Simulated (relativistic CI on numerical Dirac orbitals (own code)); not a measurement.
**Inner-shell lines of Md⁸⁸⁺**

These numbers are calculated, not measured: Dirac-Coulomb-Breit CI, KLI orbitals optimised for each configuration, QED by a radiative potential, unscaled Slater integrals (own radial code, finite nucleus).

Configuration list (outside the closed core 2s2 2p6): 1s2 3s2 3p, 1s 3s2 3p2, 1s 3s2 3p 4p, 1s 3s 3p3, 1s 3s 3p2 4p, 1s2 3s 3p2. Levels of other configurations are missing.

The table holds the strongest lines. The upper levels have an inner-shell vacancy. Auger decay, open to those above the ionisation limit, is not computed, and radiative decays to configurations outside the model are missing too. Absolute energies can be off by a few tenths of a per cent, so close lines can change order. LS names give the leading component, which can be well under half, for lower levels too. Brackets number the levels in order of energy.

```tsv
E (eV)	Upper	Lower	A (s⁻¹)	gA (s⁻¹)
139965.9	1s 3s 3p3 4P°_5/2 [16]	1s2 3s 3p2 2D_5/2 [5]	5.52e+15	3.31e+16
139978.4	1s 3s2 3p2 4P_1/2 [11]	1s2 3s2 3p 2P°_1/2 [1]	1.24e+16	2.47e+16
139996.1	1s 3s 3p3 4P°_5/2 [16]	1s2 3s 3p2 4P_3/2 [4]	6.39e+15	3.83e+16
140008.6	1s 3s 3p3 2P°_3/2 [17]	1s2 3s 3p2 2D_5/2 [5]	6.45e+15	2.58e+16
140009.2	1s 3s2 3p2 4P_3/2 [12]	1s2 3s2 3p 2P°_3/2 [3]	7.27e+15	2.91e+16
140011.2	1s 3s2 3p2 2D_5/2 [13]	1s2 3s2 3p 2P°_3/2 [3]	8.20e+15	4.92e+16
140017.4	1s 3s2 3p2 2P_1/2 [14]	1s2 3s2 3p 2P°_3/2 [3]	8.27e+15	1.65e+16
141702.0	1s 3s 3p3 2P°_3/2 [17]	1s2 3s 3p2 4P_1/2 [2]	1.53e+16	6.13e+16
141721.7	1s 3s 3p3 4D°_7/2 [24]	1s2 3s 3p2 2D_5/2 [5]	4.59e+15	3.67e+16
141725.2	1s 3s2 3p2 4P_3/2 [12]	1s2 3s2 3p 2P°_1/2 [1]	4.78e+15	1.91e+16
141733.5	1s 3s2 3p2 2P_1/2 [14]	1s2 3s2 3p 2P°_1/2 [1]	1.75e+16	3.50e+16
141735.8	1s 3s 3p3 2P°_1/2 [18]	1s2 3s 3p2 4P_1/2 [2]	1.71e+16	3.43e+16
141736.9	1s 3s 3p3 6S°_5/2 [23]	1s2 3s 3p2 4P_3/2 [4]	3.27e+15	1.96e+16
141755.8	1s 3s 3p3 2S°_1/2 [29]	1s2 3s 3p2 2P_1/2 [6]	1.45e+16	2.91e+16
141772.6	1s 3s2 3p2 2D_3/2 [15]	1s2 3s2 3p 2P°_1/2 [1]	1.27e+16	5.07e+16
141775.0	1s 3s 3p3 4S°_3/2 [25]	1s2 3s 3p2 4P_3/2 [4]	2.20e+16	8.80e+16
141779.5	1s 3s 3p3 2D°_5/2 [26]	1s2 3s 3p2 2D_5/2 [5]	1.73e+16	1.04e+17
141785.7	1s 3s 3p3 4P°_3/2 [28]	1s2 3s 3p2 2D_5/2 [5]	9.66e+15	3.87e+16
141787.3	1s 3s2 3p2 4P_5/2 [20]	1s2 3s2 3p 2P°_3/2 [3]	4.45e+15	2.67e+16
141811.4	1s 3s2 3p2 2P_3/2 [21]	1s2 3s2 3p 2P°_3/2 [3]	2.62e+16	1.05e+17
141813.9	1s 3s 3p3 2D°_3/2 [32]	1s2 3s 3p2 2P_1/2 [6]	7.29e+15	2.92e+16
141814.2	1s 3s 3p3 4P°_1/2 [27]	1s2 3s 3p2 4P_3/2 [4]	1.12e+16	2.24e+16
141829.5	1s 3s2 3p2 2S_1/2 [22]	1s2 3s2 3p 2P°_3/2 [3]	1.31e+16	2.63e+16
141846.1	1s 3s 3p3 2D°_5/2 [31]	1s2 3s 3p2 2D_5/2 [5]	3.04e+15	1.83e+16
146911.5	1s 3s 3p2 4p 4D°_7/2 [58]	1s2 3s 3p2 2D_5/2 [5]	2.94e+15	2.35e+16
147000.5	1s 3s2 3p 4p 2D_5/2 [52]	1s2 3s2 3p 2P°_3/2 [3]	2.95e+15	1.77e+16
147590.1	1s 3s 3p2 4p 4P°_3/2 [49]	1s2 3s 3p2 4P_1/2 [2]	4.46e+15	1.78e+16
147636.7	1s 3s 3p2 4p 4P°_5/2 [82]	1s2 3s 3p2 2D_5/2 [5]	3.71e+15	2.23e+16
147642.0	1s 3s 3p2 4p 4D°_7/2 [84]	1s2 3s 3p2 2D_5/2 [5]	2.72e+15	2.17e+16
147648.6	1s 3s 3p2 4p 2P°_3/2 [85]	1s2 3s 3p2 2D_5/2 [5]	5.03e+15	2.01e+16
147655.5	1s 3s 3p2 4p 2D°_3/2 [93]	1s2 3s 3p2 2P_1/2 [6]	3.85e+15	1.54e+16
147658.0	1s 3s 3p2 4p 4D°_5/2 [81]	1s2 3s 3p2 4P_3/2 [4]	3.13e+15	1.88e+16
147719.3	1s 3s2 3p 4p 2D_5/2 [74]	1s2 3s2 3p 2P°_3/2 [3]	4.71e+15	2.82e+16
147739.7	1s 3s2 3p 4p 2P_3/2 [76]	1s2 3s2 3p 2P°_3/2 [3]	4.32e+15	1.73e+16
147743.7	1s 3s 3p2 4p 2F°_7/2 [97]	1s2 3s 3p2 2D_5/2 [5]	2.61e+15	2.09e+16
```

Timing: the run behind this took 0.83 s (wall time) on one thread (processor not recorded).
